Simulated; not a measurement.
Task: The mean radii <r> (bohr) of the occupied orbitals of an atom or ion are listed with their occupations. All-electron calculation, Dirac Kohn-Sham, PBEsol, spin-unpolarised, spherical densities, finite nucleus; Fermi nuclear charge, rms radius of each element as measured or else 0.836 A^(1/3) + 0.57 fm. Program: a radial shooting solver on a logarithmic mesh with Libxc functionals.

orbital  occ.      <r>
1s1/2       2  0.01411
2s1/2       2  0.05849
2p1/2       2  0.04747
2p3/2       4  0.05742
3s1/2       2   0.1522
3p1/2       2   0.1431
3p3/2       4   0.1610
3d3/2       4   0.1390
3d5/2       6   0.1444
4s1/2       2   0.3317
4p1/2       2   0.3304
4p3/2       4   0.3665
4d3/2       4   0.3644
4d5/2       6   0.3753
4f5/2       6   0.3677
4f7/2       8   0.3732
5s1/2       2   0.6983
5p1/2       2   0.7286
5p3/2       4   0.8078
5d3/2       4   0.9137
5d5/2       6   0.9421
6s1/2       2    1.534
6p1/2       2    1.711
6p3/2       4    1.929
7s1/2       2    3.714
6d3/2       1    2.796

Name the element and its charge. Open shells, if any, fill j = l - 1/2 first.

Result: Z = 90, thorium, charge +1: Th+ in [Rn] 6d1 7s2. The 1s radius gives Z: for a bare nucleus <r> = (2 gamma + 1)/(2Z) with gamma = sqrt(1 - (Z/c)^2), 0.01393 bohr for Z = 90, and screening makes it slightly larger (0.01411 here). The occupations add up to 89, and the charge is Z minus that.

Timing: the calculation behind this took 0.26 s of wall time on one thread (processor not recorded).
